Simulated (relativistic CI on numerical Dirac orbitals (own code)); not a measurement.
## Sensitivity of the levels of No XVI to α and to the nuclear radius

Computed by Dirac-Coulomb-Breit CI, orbitals from a KLI potential per configuration, derivatives by finite differences, unscaled Slater integrals, QED left out (own radial code, finite nucleus).

CI space (outside the closed core [Xe] 4f14 5d10 6s2): 5f⁷. The list is cut by size and lacks configurations that can hold low levels.

With x = (α/α₀)² − 1 an excitation energy changes as ω = ω₀ + qx; K = 2q/ω₀ is the relative enhancement. Terms are leading LS components, so labels can repeat. The field-shift factor is F = δν/δ⟨r²⟩ for the transition from the lowest level.

Lowest level 5f⁷ ⁸S°7/2.

```csv
Level,ω₀ (cm⁻¹),q (cm⁻¹),F (GHz/fm²)
5f⁷ ⁴D°7/2,29670.1,-19490,-7.46
5f⁷ ⁶P°5/2,39442.0,-5441,1.3
5f⁷ ⁶I°7/2,41446.0,-2777,2.99
5f⁷ ⁶I°9/2,43128.8,-8361,0.129
5f⁷ ⁶P°3/2,45078.4,879.2,5.36
5f⁷ ⁶I°17/2,46907.1,-3584,3.22
5f⁷ ⁶I°11/2,48688.3,-804.1,4.89
5f⁷ ⁶I°13/2,50809.6,1198,6.22
5f⁷ ⁶I°15/2,51882.6,4456,8.13
5f⁷ ⁶D°9/2,52006.0,1556,6.5
5f⁷ ⁴D°7/2,56135.1,-1647,5.17
5f⁷ ⁴G°5/2,59923.2,-3693,4.49
5f⁷ ⁶I°7/2,61358.8,6705,10.3
```

At this charge energies of transitions that change n are usually good to better than 1 %, and those within a shell (Δn = 0) to a few per cent. Terms inside the open d or f shell come out 10 to 20 % too wide with unscaled integrals. Levels and lines within the n = 5 or 6 shells can be off by up to 10 % or somewhat more, and those that change n by about 2 %, since core polarisation is missing.

(1) Which transition from the lowest level has the largest |K|?

## Answers

(1) 5f⁷ ⁴D°7/2 at 29670.1 cm⁻¹, K = -1.31.
